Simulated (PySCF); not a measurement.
# Worked example: chemical shift, span and skew from a shielding tensor

H3O3Si, SMILES O[Si](O)O (connectivity only; charge and spin as stated), charge +1, multiplicity 1. Atoms are numbered in the order given.

```xyz
7

O     -1.5110     0.4257     0.0000
Si     0.0121    -0.0061     0.0000
O      1.1254     1.1256     0.0000
O      0.2059    -1.5772     0.0000
H     -1.8446     1.3401     0.0000
H      2.0959     1.0643     0.0000
H      1.0171    -2.1116     0.0000
```
Charge +1, spin multiplicity 1.

Geometry: TPSSh-D3(BJ)/def2-SVP. The spin state was assumed, not searched. The isomer is the one that the SMILES or the coordinates give; other isomers of the formula were not compared. Other conformers were not sampled.

GIAO shieldings from PBE0/pcSseg-1 run with PySCF, non-relativistic, no solvent. The symmetric part of the tensor of Si2 has the principal values 338.7, 418.6, 437.9 ppm. The same nucleus in TMS has σ = 352.7 ppm at this level (PySCF, at its B3LYP-D3(BJ)/def2-TZVP geometry).

Task: Work out the isotropic shielding, the ²⁹Si shift against TMS, the span and the skew.

Result: 
σ(iso) = (σ11 + σ22 + σ33)/3 = 398.4 ppm. δ = σ(ref) − σ(iso) = 352.7 − (398.4) = -45.7 ppm.
Span Ω = σ33 − σ11 = 99.2 ppm. Skew κ = 3(σ(iso) − σ22)/Ω = -0.61. Tumbling in solution averages the tensor to δ; in a static solid the shielding alone would spread this spin-1/2 line over Ω.
